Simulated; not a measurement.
A set of 12 reactions (redistribution), with CCSD(T)/CBS values in kJ/mol:

| reaction | ΔE |
| --- | --- |
| `[AlH2][CH2][SiH2][SeH]` + `[SiH3]CS` → `SC[SiH2][SeH]` + `[AlH2][CH2][SiH3]` | 40.9 |
| `O[Si]([SiH3])(Cl)Cl` + `C[SiH2][SnH2][CH3]` → `C[Si](O)([SiH3])Cl` + `[CH3][SnH2][SiH2]Cl` | 5.0 |
| `C=[C](Cl)[AlH][SiH3]` + `CC[Si]OC` → `CC[Si]O[SiH3]` + `C=[C](Cl)[AlH][CH3]` | -190.1 |
| `C[S][Al]([OH])[SiH3]` + `C[SiH2][NH][AlH2]` → `C[S][AlH][OH]` + `C[SiH]([SiH3])[NH][AlH2]` | 13.3 |
| `B[SiH](F)[SiH2]N` + `OCCO[SiH3]` → `N[SiH2][SiH](F)[SiH3]` + `BOCCO` | -70.4 |
| `BCC(B)O` + `C[SeH]` → `B[SeH]` + `BCC(C)O` | -124.8 |
| `O[SiH2][AlH2]` + `B/C=C/CF` → `O[SiH]([AlH2])CF` + `BC=C` | 5.3 |
| `N=C=C[SiH2][GeH3]` + `[SiH3][SiH2][SiH2][SiH3]` → `[SiH3][SiH2][SiH2][SiH2][GeH3]` + `N=C=C[SiH3]` | -9.5 |
| `Cl[CH2][Al]1[CH]=[CH]1` + `ClC1=C[SiH2]1` → `[Cl][Al]1[CH]=[CH]1` + `ClCC1=C[SiH2]1` | -189.1 |
| `NB[SeH]` + `[CH3][GeH]([F])[SeH]` → `NB(F)[SeH]` + `[CH3][GeH2][SeH]` | -50.0 |
| `FBBr` + `[Cl][GaH][Cl]` → `ClBBr` + `[F][GaH][Cl]` | 84.4 |
| `C[SiH2]N[SiH2]O` + `C[Se][AlH2]` → `O[SiH2]N[SiH2][AlH2]` + `C[Se]C` | 179.1 |

Program: an electronic-structure code. Geometries: PBE0-D4/def2-TZVP. ΔE: electronic, gas phase. CCSD(T)/CBS is the MP2 limit (def2-TZVPP, def2-QZVPP) plus CCSD(T) − MP2 in def2-TZVPP, frozen cores. DFT in def2-TZVPP. B3LYP here is the variant with VWN-RPA as its local correlation; programs differ in this. Elements past krypton have def2 core potentials. For Br, Ga, Ge, Se, Sn outer-core shells are correlated without core-valence functions, which leaves a few kJ/mol of doubt a bond. Scalar relativity is left out up to krypton. One conformer a species, not always the lowest. Close contacts that the SMILES don't draw, and that count in the energies: Se···Al 2.70 Å in `[AlH2][CH2][SiH2][SeH]`; Al···Cl 2.78 Å in `Cl[CH2][Al]1[CH]=[CH]1`.

(1) Give the mean, mean absolute and largest difference (level minus CCSD(T)/CBS, kJ/mol) for: r2SCAN-D4, B3LYP-D4, ωB97X-V, ωB97M-V, PBE, r2SCAN, PBE0, B3LYP, HF/def2-TZVPP, MP2/def2-TZVPP, SCS-MP2/def2-TZVPP, CCSD/def2-TZVPP, SCS-MP2/def2-QZVPP, MP2/CBS(def2). (Best estimate.)

The largest T1 diagnostic in the set is 0.015, for `N=C=C[SiH3]` (customary mark 0.02).

CCSD(T)/CBS is a level of theory with its own doubt, and the functionals carry their triple-zeta basis error, so these figures describe this set and don't rank the functionals.

Results:

(1) The program gave:
| level | mean | mean absolute | largest |
| --- | --- | --- | --- |
| r2SCAN-D4 | 1.9 | 3.0 | 7.7 |
| B3LYP-D4 | 0.6 | 3.3 | 7.5 |
| ωB97X-V | 1.0 | 2.8 | 8.7 |
| ωB97M-V | 1.0 | 2.3 | 6.9 |
| PBE | 3.0 | 9.0 | 31.7 |
| r2SCAN | 2.1 | 3.1 | 8.0 |
| PBE0 | 2.3 | 6.0 | 21.4 |
| B3LYP | 1.3 | 4.7 | -9.2 |
| HF/def2-TZVPP | -0.3 | 9.8 | -20.6 |
| MP2/def2-TZVPP | -0.4 | 2.7 | -10.0 |
| SCS-MP2/def2-TZVPP | -0.2 | 2.6 | -6.9 |
| CCSD/def2-TZVPP | -0.1 | 2.6 | -4.4 |
| SCS-MP2/def2-QZVPP | -0.4 | 3.1 | -10.6 |
| MP2/CBS(def2) | -0.6 | 3.7 | -14.9 |

Wall times of runs on species here (4 to 17 atoms): PBE0-D4/def2-TZVPP single point (48 runs), 1.2 to 7 s each on 2 to 4 threads, plus one NVIDIA H100 GPU for 4 of the runs; r2SCAN-D4/def2-TZVPP single point (48 runs), 2.1 to 8.5 s each on 2 to 4 threads, plus one NVIDIA H100 GPU for 4 of the runs; wB97X-V/def2-TZVPP single point (48 runs), 2.3 to 14 s each on 2 to 4 threads, plus one NVIDIA H100 GPU for 4 of the runs; CCSD(T)/def2-QZVPP single point (3 runs), 12 s to 3.2 min each on 2 threads, plus one NVIDIA H100 GPU for 2 of the runs; PBE0-D4/def2-TZVP relaxation (48 runs), 8 to 99 s each on 2 to 4 threads, plus one NVIDIA H100 GPU for 4 of the runs; PBE0-D4/def2-TZVP vibrational analysis (29 runs), 21 s to 3.6 min each on 2 to 4 threads. They ran on various AMD EPYC, Arm Neoverse and Intel Xeon processors (where recorded). Some hosts and some GPUs were shared with other jobs. The program was a development build.
